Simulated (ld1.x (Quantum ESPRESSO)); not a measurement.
# ruthenium (Ru) ultrasoft: all-electron and pseudo phase curves

* Element: ruthenium
* Generator: ld1.x (Quantum ESPRESSO) 7.5
* Type: ultrasoft
* Functional: LDA (PZ)
* Relativity: fully relativistic
* Frozen core: [Ar] 3d10 4s2
* Valence charge: 14
* Reference configuration: 4p6 4d5 5s0 5p0 (charge +3)
* Partial waves: 5s (bound, empty): rcut 2.20, rcutus 2.60 bohr; 5s channel at 0.05 Ry: rcut 2.20, rcutus 2.60 bohr; 4p (bound): rcut 1.65, rcutus 2.10 bohr; 5p (bound, empty): rcut 1.65, rcutus 2.10 bohr; 4d (bound): rcut 0.95, rcutus 1.35 bohr; 4d channel at -1.4 Ry: rcut 0.95, rcutus 1.35 bohr
* Local potential: all-electron potential smoothed inside 1.45 bohr (lloc = -1)
* Core correction: Bessel-smoothed model core inside 0.95 bohr
* Augmentation charge: PSQ, inside the norm-conserving radii

Open shells are filled in proportion to 2j + 1 (rel_dist='average').

The phase is arctan(r·u′/u) with u = r·R(r), unwrapped; energies in Ry, scanned from -8 to 5 Ry. A pole is an energy at which the radial function vanishes at the test radius. The pseudo phase is shifted by a multiple of π to meet the all-electron one at the reference energy, and phase errors are pseudo minus all-electron; the curves can meet again beyond the range given. Levels narrower than the energy grid can be missing from the lists of poles.

For each channel, where are the poles, and over which energies does the pseudopotential scatter like the atom?

```json
{"channel": "s", "radius (bohr)": "2.85", "reference energy (Ry)": "-2.13", "poles, all-electron": "-0.78", "poles, pseudo": "-0.78", "unbroken range about the reference energy with phases within 0.05 rad": "below 2.2", "phase error 1 Ry above the reference energy (rad)": "-0.000"}
{"channel": "p1/2", "radius (bohr)": "2.85", "reference energy (Ry)": "-1.65", "poles, all-electron": "-6.09, 0.21", "poles, pseudo": "-6.09, 0.16", "unbroken range about the reference energy with phases within 0.05 rad": "below 1.8", "phase error 1 Ry above the reference energy (rad)": "-0.003"}
{"channel": "p3/2", "radius (bohr)": "2.85", "reference energy (Ry)": "-1.61", "poles, all-electron": "-5.83, 0.36", "poles, pseudo": "-5.83, 0.30", "unbroken range about the reference energy with phases within 0.05 rad": "below 1.9", "phase error 1 Ry above the reference energy (rad)": "-0.003"}
{"channel": "d3/2", "radius (bohr)": "2.85", "reference energy (Ry)": "-2.78", "poles, all-electron": "-2.63, 2.32", "poles, pseudo": "-2.63, 2.32", "unbroken range about the reference energy with phases within 0.05 rad": "the whole range", "phase error 1 Ry above the reference energy (rad)": "+0.000"}
{"channel": "d5/2", "radius (bohr)": "2.85", "reference energy (Ry)": "-2.75", "poles, all-electron": "-2.60, 2.36", "poles, pseudo": "-2.60, 2.36", "unbroken range about the reference energy with phases within 0.05 rad": "the whole range", "phase error 1 Ry above the reference energy (rad)": "+0.000"}
```

Note: ghost state, extra bound levels that the all-electron valence spectrum of the same l lacks: s at -270.6 eV. A true bound ghost makes a file unfit for plane-wave use.

Phases in the p3/2 channel:

```json
{"E (Ry)": "-8.00", "all-electron": "1.422", "pseudo": "1.422"}
{"E (Ry)": "-7.76", "all-electron": "1.418", "pseudo": "1.418"}
{"E (Ry)": "-7.52", "all-electron": "1.414", "pseudo": "1.414"}
{"E (Ry)": "-7.28", "all-electron": "1.410", "pseudo": "1.410"}
{"E (Ry)": "-7.04", "all-electron": "1.405", "pseudo": "1.405"}
{"E (Ry)": "-6.80", "all-electron": "1.399", "pseudo": "1.399"}
{"E (Ry)": "-6.56", "all-electron": "1.392", "pseudo": "1.392"}
{"E (Ry)": "-6.32", "all-electron": "1.381", "pseudo": "1.381"}
{"E (Ry)": "-6.08", "all-electron": "1.357", "pseudo": "1.357"}
{"E (Ry)": "-5.84", "all-electron": "-1.558", "pseudo": "-1.558"}
{"E (Ry)": "-5.60", "all-electron": "-1.737", "pseudo": "-1.737"}
{"E (Ry)": "-5.36", "all-electron": "-1.756", "pseudo": "-1.756"}
{"E (Ry)": "-5.12", "all-electron": "-1.768", "pseudo": "-1.769"}
{"E (Ry)": "-4.88", "all-electron": "-1.780", "pseudo": "-1.780"}
{"E (Ry)": "-4.64", "all-electron": "-1.792", "pseudo": "-1.792"}
{"E (Ry)": "-4.40", "all-electron": "-1.805", "pseudo": "-1.806"}
{"E (Ry)": "-4.16", "all-electron": "-1.820", "pseudo": "-1.821"}
{"E (Ry)": "-3.92", "all-electron": "-1.838", "pseudo": "-1.838"}
{"E (Ry)": "-3.68", "all-electron": "-1.859", "pseudo": "-1.860"}
{"E (Ry)": "-3.44", "all-electron": "-1.886", "pseudo": "-1.886"}
{"E (Ry)": "-3.20", "all-electron": "-1.919", "pseudo": "-1.920"}
{"E (Ry)": "-2.96", "all-electron": "-1.965", "pseudo": "-1.965"}
{"E (Ry)": "-2.72", "all-electron": "-2.028", "pseudo": "-2.029"}
{"E (Ry)": "-2.48", "all-electron": "-2.123", "pseudo": "-2.124"}
{"E (Ry)": "-2.24", "all-electron": "-2.281", "pseudo": "-2.282"}
{"E (Ry)": "-2.00", "all-electron": "-2.571", "pseudo": "-2.572"}
{"E (Ry)": "-1.76", "all-electron": "-3.103", "pseudo": "-3.103"}
{"E (Ry)": "-1.52", "all-electron": "-3.736", "pseudo": "-3.736"}
{"E (Ry)": "-1.28", "all-electron": "-4.140", "pseudo": "-4.140"}
{"E (Ry)": "-1.04", "all-electron": "-4.353", "pseudo": "-4.355"}
{"E (Ry)": "-0.80", "all-electron": "-4.477", "pseudo": "-4.479"}
{"E (Ry)": "-0.56", "all-electron": "-4.556", "pseudo": "-4.559"}
{"E (Ry)": "-0.32", "all-electron": "-4.612", "pseudo": "-4.616"}
{"E (Ry)": "-0.08", "all-electron": "-4.654", "pseudo": "-4.659"}
{"E (Ry)": "0.16", "all-electron": "-4.688", "pseudo": "-4.694"}
{"E (Ry)": "0.40", "all-electron": "-4.717", "pseudo": "-4.724"}
{"E (Ry)": "0.64", "all-electron": "-4.742", "pseudo": "-4.752"}
{"E (Ry)": "0.88", "all-electron": "-4.766", "pseudo": "-4.778"}
{"E (Ry)": "1.12", "all-electron": "-4.788", "pseudo": "-4.805"}
{"E (Ry)": "1.36", "all-electron": "-4.811", "pseudo": "-4.833"}
{"E (Ry)": "1.60", "all-electron": "-4.834", "pseudo": "-4.866"}
{"E (Ry)": "1.84", "all-electron": "-4.860", "pseudo": "-4.907"}
{"E (Ry)": "2.08", "all-electron": "-4.890", "pseudo": "-4.960"}
{"E (Ry)": "2.32", "all-electron": "-4.925", "pseudo": "-5.040"}
{"E (Ry)": "2.56", "all-electron": "-4.970", "pseudo": "-5.178"}
{"E (Ry)": "2.80", "all-electron": "-5.030", "pseudo": "-5.468"}
{"E (Ry)": "3.04", "all-electron": "-5.117", "pseudo": "-6.171"}
{"E (Ry)": "3.28", "all-electron": "-5.256", "pseudo": "-7.013"}
{"E (Ry)": "3.52", "all-electron": "-5.505", "pseudo": "-7.392"}
{"E (Ry)": "3.76", "all-electron": "-5.978", "pseudo": "-7.558"}
{"E (Ry)": "4.00", "all-electron": "-6.636", "pseudo": "-7.649"}
{"E (Ry)": "4.24", "all-electron": "-7.106", "pseudo": "-7.707"}
{"E (Ry)": "4.48", "all-electron": "-7.353", "pseudo": "-7.748"}
{"E (Ry)": "4.72", "all-electron": "-7.490", "pseudo": "-7.779"}
{"E (Ry)": "4.96", "all-electron": "-7.575", "pseudo": "-7.804"}
```

Timing: the calculation behind this needed 3 s of wall time on one thread (processor not recorded).
